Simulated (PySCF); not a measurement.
Isomers of CH12OSi5, mass 179.973 u with the commonest isotopes. Method used: PBE0/pcSseg-1 in PySCF (dipole) on a GFN2-xTB geometry, gas phase. One conformer each, none proved a minimum here; rigid rotors.

Problem. Order these by out-of-plane moment Σ m c² = (Ia + Ib − Ic)/2, largest first.
A. `[CH3:1][Si@H:2]1[SiH2:3][Si@@H:4]([O:5][SiH3:6])[SiH2:7]1` with Si3–Si4–O5–Si6 49°, C1–Si2–Si3–Si4 101°, Si2–Si3–Si4–O5 -99°, Si3–Si4–Si7–Si2 -11°, C1–Si2–Si7–Si4 -101°
B. `[SiH3:1][O:2][CH2:3][SiH:4]1[SiH2:5][SiH2:6][SiH2:7]1` with Si1–O2–C3–Si4 180°, O2–C3–Si4–Si5 -47°, C3–Si4–Si5–Si6 96°, Si4–Si5–Si6–Si7 7°, Si5–Si6–Si7–Si4 -7°, C3–Si4–Si7–Si6 -97°
C. `[CH3:1][Si@@H:2]1[SiH2:3][SiH2:4][Si@H:5]([OH:6])[SiH2:7]1` with Si4–Si5–O6–H 66°, C1–Si2–Si3–Si4 -105°, Si2–Si3–Si4–Si5 3°, Si3–Si4–Si5–O6 89°, Si4–Si5–Si7–Si2 25°
D. `[O:1]=[C:2]([SiH3:3])[SiH2:4][SiH2:5][SiH2:6][SiH3:7]` with O1–C2–Si4–Si5 28°, C2–Si4–Si5–Si6 -13°, Si4–Si5–Si6–Si7 60°

Solution. A (189.61 u·Å²), B (188.51 u·Å²), C (106.56 u·Å²), D (46.12 u·Å²).

Problem. Order these by dipole moment, smallest first.
A. `[CH3:1][Si@@H:2]1[SiH2:3][SiH2:4][Si@H:5]([OH:6])[SiH2:7]1` with Si4–Si5–O6–H 66°, C1–Si2–Si3–Si4 -105°, Si2–Si3–Si4–Si5 3°, Si3–Si4–Si5–O6 89°, Si4–Si5–Si7–Si2 25°
B. `[CH3:1][Si@H:2]1[SiH2:3][Si@@H:4]([O:5][SiH3:6])[SiH2:7]1` with Si3–Si4–O5–Si6 49°, C1–Si2–Si3–Si4 101°, Si2–Si3–Si4–O5 -99°, Si3–Si4–Si7–Si2 -11°, C1–Si2–Si7–Si4 -101°
C. `[O:1]=[C:2]([SiH3:3])[SiH2:4][SiH2:5][SiH2:6][SiH3:7]` with O1–C2–Si4–Si5 28°, C2–Si4–Si5–Si6 -13°, Si4–Si5–Si6–Si7 60°
D. `[SiH3:1][O:2][CH2:3][SiH:4]1[SiH2:5][SiH2:6][SiH2:7]1` with Si1–O2–C3–Si4 180°, O2–C3–Si4–Si5 -47°, C3–Si4–Si5–Si6 96°, Si4–Si5–Si6–Si7 7°, Si5–Si6–Si7–Si4 -7°, C3–Si4–Si7–Si6 -97°

Solution. B (0.80 D), A (1.17 D), D (1.54 D), C (2.67 D).

Problem. Order these by rotational constant A, smallest first.
A. `[CH3:1][Si@H:2]1[SiH2:3][Si@@H:4]([O:5][SiH3:6])[SiH2:7]1` with Si3–Si4–O5–Si6 49°, C1–Si2–Si3–Si4 101°, Si2–Si3–Si4–O5 -99°, Si3–Si4–Si7–Si2 -11°, C1–Si2–Si7–Si4 -101°
B. `[SiH3:1][O:2][CH2:3][SiH:4]1[SiH2:5][SiH2:6][SiH2:7]1` with Si1–O2–C3–Si4 180°, O2–C3–Si4–Si5 -47°, C3–Si4–Si5–Si6 96°, Si4–Si5–Si6–Si7 7°, Si5–Si6–Si7–Si4 -7°, C3–Si4–Si7–Si6 -97°
C. `[CH3:1][Si@@H:2]1[SiH2:3][SiH2:4][Si@H:5]([OH:6])[SiH2:7]1` with Si4–Si5–O6–H 66°, C1–Si2–Si3–Si4 -105°, Si2–Si3–Si4–Si5 3°, Si3–Si4–Si5–O6 89°, Si4–Si5–Si7–Si2 25°

Solution. C (1114 MHz), A (1208 MHz), B (1249 MHz).

```json
{"SMILES": "C[Si@@H]1[SiH2][SiH2][Si@H](O)[SiH2]1", "point group": "C1", "Ia (u·Å²)": "453.73", "Ib (u·Å²)": "571.96", "Ic (u·Å²)": "812.56", "κ": "0.06", "μa (D)": "0.74", "μb (D)": "0.12", "μc (D)": "0.90"}
{"SMILES": "C[Si@H]1[SiH2][Si@@H](O[SiH3])[SiH2]1", "point group": "Cs", "Ia (u·Å²)": "418.46", "Ib (u·Å²)": "695.46", "Ic (u·Å²)": "734.70", "κ": "-0.85", "μa (D)": "0.33", "μb (D)": "0.72", "μc (D)": "0.01"}
{"SMILES": "O=C([SiH3])[SiH2][SiH2][SiH2][SiH3]", "point group": "C1", "Ia (u·Å²)": "454.42", "Ib (u·Å²)": "631.68", "Ic (u·Å²)": "993.86", "κ": "-0.03", "μa (D)": "2.43", "μb (D)": "1.04", "μc (D)": "0.41"}
{"SMILES": "[SiH3]OC[SiH]1[SiH2][SiH2][SiH2]1", "point group": "Cs", "Ia (u·Å²)": "404.74", "Ib (u·Å²)": "712.21", "Ic (u·Å²)": "739.94", "κ": "-0.91", "μa (D)": "1.27", "μb (D)": "0.88", "μc (D)": "0.00"}
```

Timing: 4 timed runs behind this (PBE0/pcSseg-1 NMR shielding; inputs of 19 atoms) took 38 to 67 s of wall time each, on one thread of Arm Neoverse V1 or Arm Neoverse V2. The hosts were shared with other jobs, which can slow a run.
